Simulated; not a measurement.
Kinetic energies: the exact non-interacting value of the Kohn-Sham orbitals and orbital-free approximations, in hartree. Species: Cu+ [Ar] 3d10; Ar3+ [Ne] 3s2 3p3; Ar [Ar]. Method: non-relativistic Kohn-Sham, exchange-only LDA, spin-polarised, spherical densities, point nucleus; computed with a radial shooting solver on a logarithmic mesh with Libxc functionals. Every spin shell is full or empty, so the densities are truly spherical. Functionals are evaluated on that one density, not self-consistently.

| functional | Cu+ | Ar3+ | Ar |
|---|---|---|---|
| exact | 1634.96 | 521.599 | 524.517 |
| Thomas-Fermi | 1529.2 | 484.49 | 487.45 |
| von Weizsacker | 815.54 | 307.41 | 306.00 |
| TF + vW/9 | 1619.8 | 518.65 | 521.45 |
| TF + vW/5 | 1692.3 | 545.98 | 548.65 |
| LC94 | 1632.3 | 522.34 | 525.24 |
| APBEK | 1633.8 | 522.97 | 525.88 |
| revAPBEK | 1637.8 | 524.73 | 527.61 |
| Thakkar | 1625.2 | 521.03 | 523.89 |
| Pearson | 1612.6 | 513.88 | 516.99 |
| DePristo-Kress | 1630.9 | 521.89 | 524.86 |

Timing: 3 timed runs behind this took 0.1 to 0.15 s of wall time each, on one thread (processor not recorded).
